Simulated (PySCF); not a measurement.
C₃H₄N₂, SMILES c1ccn[nH]1. Heavy atoms are numbered as in [cH:1]1[cH:2][n:3][nH:4][cH:5]1. Hydrogens are named by the atom that carries them.

Coordinates come from a B3LYP-D3(BJ)/def2-SVP optimisation.

Calculation: PBE/def2-TZVP (PySCF).

ESP charges are fitted to the potential on shells at 1.4 to 2.0 van der Waals radii. Atomic charges (e), one atom of each kind:

```
atom     Löwdin    IAO  Mulliken  ESP fit  meta-Löwdin
-------  ------  -----  --------  -------  -----------
C1 (CH)   -0.21  -0.25     -0.13    -0.34        -0.21
C2 (CH)   -0.28  -0.08         …     0.16        -0.07
N3         0.02  -0.25     -0.18    -0.46        -0.23
N4 (NH)    0.12  -0.10         …     0.07        -0.05
C5 (CH)   -0.25  -0.12         …    -0.16        -0.10
H on C1    0.14   0.16      0.12     0.19         0.13
H on C2    0.13   0.16         …     0.10         0.13
H on N4    0.18   0.30      0.23     0.27         0.26
H on C5    0.14   0.17      0.13     0.16         0.14
```

Q: What belongs in the gaps? (Estimate from the structure and the level; the computed values follow.)

A: 
- C2 (CH), Mulliken: -0.13
- N4 (NH), Mulliken: -0.04
- C5 (CH), Mulliken: -0.11
- H on C2, Mulliken: 0.11

Computed Mayer and Wiberg (Löwdin basis) orders of the bonds:
```tsv
bond	Mayer	Wiberg
C1–C2	1.37	1.53
C2–N3	1.67	1.89
N3–N4	1.17	1.56
C1–C5	1.53	1.69
N4–C5	1.27	1.57
```
